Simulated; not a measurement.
Problem. Ac3+, 86 electrons, occupied as [Rn] (the NIST ground configuration). Method: scalar-relativistic Kohn-Sham, r2SCAN, spin-polarised, spherical densities, finite nucleus; meta-GGA in the generalised Kohn-Sham scheme; Fermi nuclear charge, rms radius 5.6697 fm; computed with a radial shooting solver on a logarithmic mesh with Libxc functionals. Some entries of the table are withheld. Estimate them.

orbital,occ.,eigenvalue (eV),<r> (bohr),r(max) (bohr)
1s,2,-107135.7,0.01433,(1)
2s,2,-19831.77,0.06020,0.05078
2p,6,-16663.04,0.05562,0.04302
3s,2,-4976.114,0.1552,0.1434
3p,6,(2),0.1587,0.1454
3d,10,-3268.928,0.1443,0.1188
4s,2,(3),0.3376,0.3203
4p,6,-968.7622,0.3621,0.3406
4d,10,(4),0.3772,0.3444
4f,14,-325.6768,0.3788,0.3027
5s,2,-288.6571,0.7160,0.6750
5p,6,-200.5138,0.8052,0.7484
5d,10,-103.4745,0.9602,0.8556
6s,2,-62.9969,1.599,1.467
6p,6,-41.7230,1.919,(5)
5f,0,-20.1545,(6),1.234
6d,0,-19.9966,2.659,2.329
7s,0,-18.7207,3.489,3.202

Solution. 
(1) 1s r(max) (bohr): 0.008616
(2) 3p eigenvalue (eV): -4085.256
(3) 4s eigenvalue (eV): -1261.274
(4) 4d eigenvalue (eV): -658.6904
(5) 6p r(max) (bohr): 1.737
(6) 5f <r> (bohr): 1.668

Time and hardware: the calculation behind this needed 0.36 s on one thread (processor not recorded).
